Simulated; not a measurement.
Removal energies from the uranium ion U12+, [Hg], by Delta-SCF beside the eigenvalue of the level emptied. Method: Dirac Kohn-Sham, BLYP, spin-unpolarised, spherical densities, finite nucleus; Fermi nuclear charge, rms radius of each element as measured or else 0.836 A^(1/3) + 0.57 fm; computed with a radial shooting solver on a logarithmic mesh with Libxc functionals. Sub-shells are occupied by j as written (lower j first in brackets).

| removed from | final configuration | Delta-SCF (eV) | -eigenvalue (eV) |
|---|---|---|---|
| 6s1/2 | [Xe] 4f14 5d10 6s1 | 214.11 | 205.46 |
| 5d5/2 | [Xe] 4f14 5d(3/2: 4, 5/2: 5) 6s2 | 282.69 | 270.19 |
| 5d3/2 | [Xe] 4f14 5d(3/2: 3, 5/2: 6) 6s2 | 291.68 | 278.91 |
| 5p3/2 | [Kr] 4d10 4f14 5s2 5p(1/2: 2, 3/2: 3) 5d10 6s2 | 384.43 | 370.70 |

Timing: 5 timed runs behind this took 0.21 to 0.22 s of wall time each (median 0.21 s), on one thread (processor not recorded).
